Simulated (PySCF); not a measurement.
Species: C₃H₆O₂Si.
Geometry (PBE0-D3(BJ)/def2-SVP, Å), atoms numbered from 1 in this order:
```
atom  x, y, z in Å
C1     2.401   -0.084   -0.777
C2     1.421   -0.484    0.041
Si3    0.042    0.630    0.605
C4    -1.623   -0.278    0.247
O5    -1.704   -1.459    0.026
O6    -2.699    0.520    0.300
H7     2.450    0.940   -1.166
H8     3.200   -0.760   -1.099
H9     1.415   -1.525    0.388
H10    0.090    1.938   -0.111
H11    0.063    0.868    2.081
H12   -3.475   -0.044    0.133
```

All values: CAM-B3LYP/def2-SVPD (PySCF, non-relativistic), on one gas-phase PBE0-D3(BJ)/def2-SVP geometry that isn't relaxed in the solvent. The solvent is an IEF-PCM continuum (Bondi radii, 1.10 Å for H, scaled by 1.2), and excitations are vertical TDDFT with non-equilibrium linear response and a frozen core. The model holds no explicit solvent molecules, cavitation or dispersion.

| run | E − E(gas) (kcal/mol) | HOMO (eV) | HOMO–LUMO gap (eV) | dipole (D) | lowest singlet (eV) | static polarisability (au) |
| --- | --- | --- | --- | --- | --- | --- |
| gas | 0.00 | -9.26 | 9.53 | 1.22 | 5.12 | 71.6 |
| P | -5.21 | -9.26 | 9.57 | 1.56 | 5.19 | 90.0 |
| Q | -5.41 | -9.26 | 9.57 | 1.57 | 5.19 | 90.9 |

Problem. The runs were made in dichloromethane and tetrahydrofuran. Which run belongs to which solvent?

Solution. P = tetrahydrofuran, Q = dichloromethane. The dielectric constants are 7.426 (tetrahydrofuran), 8.93 (dichloromethane), and the energy falls further as ε rises. The optical constants n² used for the excitations are 1.97, 2.03 in the same order. In this model the ground state sees the solvent through ε alone.

Problem. How constant is the ratio of the lowering to (ε − 1)/(2ε + 1)?

Solution. 
| solvent | (ε − 1)/(2ε + 1) | E − E(gas) (kcal/mol) | ratio (kcal/mol) | polarisation term (kcal/mol) |
| --- | --- | --- | --- | --- |
| tetrahydrofuran | 0.405 | -5.21 | -12.8 | -5.74 |
| dichloromethane | 0.420 | -5.41 | -12.9 | -6.00 |

The ratio changes by +0.2 % in size from tetrahydrofuran to dichloromethane. The polarisation term is half the interaction of the solute with the induced surface charges.

Timing: 3 timed runs behind this (TDDFT CAM-B3LYP/def2-SVPD; inputs of 12 atoms) took 14 to 22 s of wall time each, on one thread (processor not recorded).
